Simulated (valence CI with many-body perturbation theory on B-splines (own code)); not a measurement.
## Energy levels of Bh XLIV

Computed by valence CI with perturbative core correlation (CI+MBPT): four valence electrons over a frozen Dirac-Fock core [Kr] 4d10 4f14, radial functions for each j: 9 s, 9 p, 8 d, 6 f, 3 g, 1 h, with the one-electron correlation potential Σ1 (screened to all orders), the two-electron term Σ2, the three-electron term Σ3, Breit, model QED; selected single and double excitations, second order for the rest, scaled by the run's own slope (own B-spline code, finite nucleus).

No measured spectrum was set against this ion. As an estimate, large intervals hold to a few tenths of a per cent, small ones and those within an open d or f shell to about a per cent. The list stops below the first excitations out of the core. The start configuration was taken from a lighter ion of the sequence.

Levels 1 to 5 of 5, with energies above the lowest level, (5s^2 5p1/2^2) J=0. "Leading %" is the weight of the configuration and term that name the level; weights of strongly mixed levels are sums over their largest components and can fall short, so below about 35 % the name and the second component can differ from the true leading terms, or belong to a minority configuration. In the jj column 3d3/2^4 stands for four electrons in 3d with j = 3/2. Lifetimes count E1, E2, E3, M1 and M2 decay at the calculated energies, and are blank where another channel may lead or the interval is too uncertain; long ones can be off by a factor of two.

| No. | Configuration | Term | J | E (eV) | Leading % | Lifetime | Second component | g | Leading jj |
| --- | --- | --- | --- | --- | --- | --- | --- | --- | --- |
| 1 | 5s2 5p2 | 3P | 0 | 0.00 | 68 |  | 32 % 5s2 5p2 1S |  | 5s^2 5p1/2^2 (100 %) |
| 2 | 5s2 5p2 | 3P | 1 | 193.77 | 100 | 24.4 ns |  | 1.497 | 5s^2 5p1/2 5p3/2 (100 %) |
| 3 | 5s2 5p2 | 1D | 2 | 197.07 | 65 | 86.1 ns | 34 % 5s2 5p2 3P | 1.168 | 5s^2 5p1/2 5p3/2 (100 %) |
| 4 | 5s 5p3 | 3P° | 2 | 294.20 | 48 | 24.1 ps | 26 % 5s 5p3 5S° | 1.521 | 5s 5p1/2^2 5p3/2 (99 %) |
| 5 | 5s 5p3 | 3D° | 1 | 305.26 | 31 | 572 fs | 30 % 5s 5p3 1P° | 1.124 | 5s 5p1/2^2 5p3/2 (97 %) |

The ionisation energy to 5s2 5p 2P°_1/2 of the next ion comes out as 1886.9 eV. All 5 levels together are meant to be complete up to 330.30 eV.

Timing: the run behind this took 68 s of wall time on one thread of Intel Xeon Platinum 8559C (Emerald Rapids). The host was shared with other jobs.
